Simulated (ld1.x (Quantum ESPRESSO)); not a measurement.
Building the PAW potential for Ir (PBE, fully relativistic).

| Quantity | Value |
| --- | --- |
| Element | Ir |
| Generator | ld1.x (Quantum ESPRESSO) 7.5 |
| Type | PAW |
| Functional | PBE |
| Relativity | fully relativistic |
| Frozen core | [Kr] 4d10 4f14 5s2 |
| Valence charge | 15 |
| Reference configuration | 5p6 5d7 6s2 6p0 |
| Partial waves | 6s (bound): rcut 2.00, rcutus 2.60 bohr; 6s channel at 0.2 Ry: rcut 2.00, rcutus 2.60 bohr; 5p (bound): rcut 1.50, rcutus 1.70 bohr; 6p (bound, empty): rcut 1.50, rcutus 1.70 bohr; 5d (bound): rcut 2.05, rcutus 2.15 bohr; 5d channel at -0.2 Ry: rcut 2.05, rcutus 2.15 bohr |
| Local potential | all-electron potential smoothed inside 1.80 bohr (lloc = -1) |
| Core correction | Bessel-smoothed model core inside 1.45 bohr |
| Augmentation charge | BESSEL, radius 1.50 bohr |

Open shells are filled in proportion to 2j + 1 (rel_dist='average').

All-electron outer shells of the reference configuration (PBE, scalar-relativistic, ld1.x):

```tsv
shell	level (eV)	outermost node (bohr)	outermost maximum (bohr)
5s	-97.99	0.50	0.89
4f	-62.19	–	0.39
5p	-54.70	0.54	1.01
5d	-7.15	0.59	1.29
6s	-6.33	1.17	2.38
6p	-1.22	1.39	3.47
```

Question: Does the generator finish with these settings?

Answer: Yes, a potential is produced and its reference levels are reproduced.

Question: Tests: 5p6 5d7 6s1 6p0; 5p6 5d7 6s0 6p0; 5p6 5d6 6s0 6p0; 5p6 5d6 6s2 6p1; 5p6 5d8 6s1 6p0; 5p6 5d7 6s0 6p1; 5p6 5d8 6s0 6p0. Which has the largest error in its energy relative to the reference configuration, and how large is it?

Answer: 5p6 5d8 6s0 6p0, with -40 meV (all-electron minus pseudo) on +8.64 eV.

The ghost test of this file was not conclusive.

The calculation behind this took 3.6 s of wall time on one thread (processor not recorded).
